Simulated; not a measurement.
Ra+, configuration [Rn] 7p1 (not the ground configuration).

Calculated with a radial shooting solver on a logarithmic mesh with Libxc functionals: scalar-relativistic Kohn-Sham, r2SCAN, spin-unpolarised, spherical densities, finite nucleus; meta-GGA in the generalised Kohn-Sham scheme; Fermi nuclear charge, rms radius 5.7211 fm.

Energy parts (eV):
| part | energy |
|---|---|
| total | -679349.40 |
| kinetic | 784600.26 |
| electron-nucleus | -1707261.71 |
| Hartree | 255190.77 |
| exchange-correlation | -11878.72 |

Orbitals (lengths in bohr, moments of r in powers of bohr):
orbital  occ.  eigenvalue (eV)   <1/r>
1s          2        -104249.1   113.5
2s          2        -19199.53   26.74
2p          6        -16182.70   22.83
3s          2        -4781.805   9.898
3p          6        -3930.955   8.782
3d         10        -3138.458   8.179
4s          2        -1186.771   4.292
4p          6        -907.2839   3.819
4d         10        -606.7270   3.444
4f         14        -282.4539   3.085
5s          2        -253.4624   1.882
5p          6        -170.1367   1.630
5d         10         -77.7765   1.322
6s          2         -42.9157  0.7757
6p          6         -24.0396  0.6199
7p          1          -5.1913  0.2077

The highest occupied level is 7p at -5.191 eV. The electron density at the nucleus is 4.846e+06 e/bohr^3 (large components only). Summed over all electrons, <r^2> = 95.42 bohr^2, which gives a Langevin (diamagnetic) susceptibility term of -75.6 x 10^-6 cm^3/mol.

The calculation behind this needed 0.15 s of wall time on one thread (processor not recorded).
